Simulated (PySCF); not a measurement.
## Vertical excitation energies

Species: methylcyclooctane, C9H18.
Numbering: `[CH3:1][CH:2]1[CH2:3][CH2:4][CH2:5][CH2:6][CH2:7][CH2:8][CH2:9]1` (hydrogens: H10, H11, H12 on C1; H13 on C2; H14, H15 on C3; H16, H17 on C4; H18, H19 on C5; H20, H21 on C6; H22, H23 on C7; H24, H25 on C8; H26, H27 on C9)

Method used: PySCF 2.14.0, density-fitted response routines, TDDFT PBE0/def2-SVPD, vertical, gas phase, core orbitals frozen in the response. Geometry: PBE0-D3(BJ)/def2-SVP, one conformer, isolated molecule.

Problem. What does the calculation give for the low-lying excited states?

Solution. 

```tsv
state	E (eV)	E (hartree)	f	main configurations (H = HOMO, L = LUMO)
S1	7.70	0.2830	0.0002	H→L (97%)
S2	8.01	0.2944	0.0055	H-1→L (96%)
S3	8.04	0.2956	0.020	H→L+1 (93%)
S4	8.09	0.2975	0.0087	H-2→L (92%)
S5	8.20	0.3013	0.0006	H→L+2 (86%)
S6	8.30	0.3049	0.023	H→L+3 (92%)
S7	8.34	0.3063	0.011	H-1→L+1 (95%)
S8	8.45	0.3107	0.051	H-2→L+1 (78%), H-1→L+2 (14%)
S9	8.46	0.3111	0.0010	H-1→L+2 (75%), H-2→L+1 (15%)
S10	8.53	0.3133	0.0040	H-3→L (44%), H-2→L+2 (30%), H-2→L+3 (8%)
```

Triplets, Tamm–Dancoff:

| state | E (eV) | λ (nm) | main configurations (H = HOMO, L = LUMO) |
| --- | --- | --- | --- |
| T1 | 7.51 | 165.0 | H→L (92%) |
| T2 | 7.85 | 157.9 | H-1→L (82%) |
| T3 | 7.89 | 157.1 | H→L+1 (47%), H-2→L (31%), H→L+2 (10%) |
| T4 | 7.90 | 157.0 | H-2→L (51%), H→L+1 (19%), H-1→L (8%) |

The lowest singlet comes at 161 nm (743 kJ/mol) in the vacuum ultraviolet; it is dark (f under 0.0005); its leading configuration is HOMO→LUMO (97%). The most intense listed level is S8 at 8.45 eV (147 nm, f = 0.051), 0.75 eV above S1. S8/S9 lie within about 0.01 eV of each other. Löwdin shares by element: HOMO carbon 38% or more (atoms not listed hold the other 62%); LUMO carbon 20% or more, hydrogen 5% or more (atoms not listed hold the other 75%). The listed states span 0.83 eV, and the widest gap between neighbours is 0.31 eV (S1 to S2). Of the 10 states listed, 4 reach f = 0.01 and 1 stays under 0.0005. Weighted by f, the mean energy of these states is 8.30 eV. The vertical ionisation energy (ΔSCF) is 9.72 eV, 1.20 eV above S10. The window holds the lowest 10 singlets.

On Arm Neoverse V1, one thread, on a shared host, this took 9.7 min wall.
